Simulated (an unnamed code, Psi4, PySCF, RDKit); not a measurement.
Pair of molecules: SiH4 (SMILES [SiH4]) (first 5 atoms) with C3H4 (SMILES C=C=C); geometry from B3LYP-D3(BJ)/def2-TZVP.
(charge 0, multiplicity 1):
```xyz
12

Si    -0.11373     0.34636     0.25170
H      1.22810     0.62145     0.80930
H     -0.01520     0.24655    -1.22423
H     -1.03985     1.44552     0.60097
H     -0.62712    -0.93335     0.78729
C     -0.42376     0.95046     3.81850
C      0.08143    -0.24762     3.83317
C      0.58647    -1.44493     3.83492
H      0.20283     1.82340     3.67641
H     -1.48726     1.11514     3.94692
H      0.67810    -2.01427     2.91705
H      0.93077    -1.91105     4.75075
```

```
level                                                                 interaction energy (kJ/mol)  minus MP2/CBS(aug-cc-pV(D+d)Z, aug-cc-pV(T+d)Z) + ΔCCSD(T)/aug-cc-pV(D+d)Z  cost
--------------------------------------------------------------------  ---------------------------  --------------------------------------------------------------------------  ----
MMFF94                                                                                        3.9                                                                        11.4     -
BLYP-D3(BJ)/def2-TZVPPD                                                                      -7.9                                                                        -0.5    ×1
revPBE-D4/def2-TZVPPD                                                                        -7.9                                                                        -0.4    ×1
B97M-V/def2-TZVPPD                                                                           -7.1                                                                         0.3    ×3
B3LYP/6-31G* (no counterpoise)                                                               -0.7                                                                         6.8     -
B3LYP/def2-TZVPPD                                                                             2.8                                                                        10.3    ×1
PBE0-D3(BJ)/def2-TZVPPD                                                                      -8.4                                                                        -1.0    ×1
BHLYP-D4/def2-TZVPPD                                                                         -8.0                                                                        -0.5    ×1
M06-2X/6-31G* (no counterpoise)                                                             -10.8                                                                        -3.3     -
CAM-B3LYP/def2-TZVPPD                                                                        -0.3                                                                         7.1    ×2
wB97X-V/def2-TZVPPD                                                                          -7.1                                                                         0.3    ×3
B2PLYP/def2-TZVPPD                                                                           -1.1                                                                         6.3    ×3
MP2/CBS(aug-cc-pV(D+d)Z, aug-cc-pV(T+d)Z) + ΔCCSD(T)/aug-cc-pV(D+d)Z                         -7.5                                                                         0.0   ×10
SAPT0/jun-cc-pV(D+d)Z                                                                        -4.1                                                                         3.4     -
```

 The comparison column counts from a level with limits of its own.

The rows run from -10.8 (M06-2X/6-31G* (no counterpoise)) to 3.9 kJ/mol (MMFF94). The 5 functionals in def2-TZVPPD without D3 or D4 span 10.0, from wB97X-V to B3LYP.

Interaction energies are E(AB) − E(A) − E(B) at the monomers' geometry in the complex; basis-set methods are counterpoise corrected. Rows marked so take none.

Correlated levels freeze the cores. CBS(a, b) extrapolates the correlation energy as X⁻³ and adds the Hartree–Fock energy of set b. Rows in 6-31G* carry no dispersion term and start afresh at each structure (6-31G* with six Cartesian d functions).

Programs: unnamed code (Gaussian basis) for Hartree–Fock, density functionals and correlated methods; Psi4 for SAPT; PySCF for 6-31G* rows, the dispersion terms; RDKit for the force fields. Values without a source in brackets are computed.

Costs are rough ratios of core time to PBE/def2-TZVPPD (about 9 s over the structures, on one shared machine); a dash marks a level with no comparable run of its own.

The unnamed code is a quantum-chemistry and plane-wave program.
